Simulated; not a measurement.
System: GeIF, charge 0, singlet. GeIF (SMILES [F][Ge][I]).
B3LYP-D3(BJ)/def2-TZVP minimum from the program:
```xyz
3

Ge     0.5965     0.8194     1.0223
F      1.0875     2.0574    -0.1337
I     -0.5448    -0.8441    -0.5945
```

Total energies in def2-SVP, 18 correlated electrons, 24 frozen orbitals. UHF or UKS for unpaired electrons; spin-orbit terms are left out. Cores are frozen in correlated methods (noble-gas shells, and filled d and f shells in the p block). Past Kr the def2 sets carry scalar-relativistic core potentials. Spin-orbit terms, left out, reach several kcal/mol for Br and I, and more for heavier atoms.

```csv
method,program,energy (Eh),minus CCSDT(Q) (mEh)
HF,unnamed code,-2471.18469,388.91
MP2,unnamed code,-2471.54326,30.35
CCSD,unnamed code,-2471.56221,11.40
CCSD(T),unnamed code,-2471.57158,2.02
CCSDT(Q),unnamed code,-2471.57360,0.00
```

Rough core times of the program's runs on a shared machine: CCSD(T) under 20 s, CCSDT(Q) 2 min.
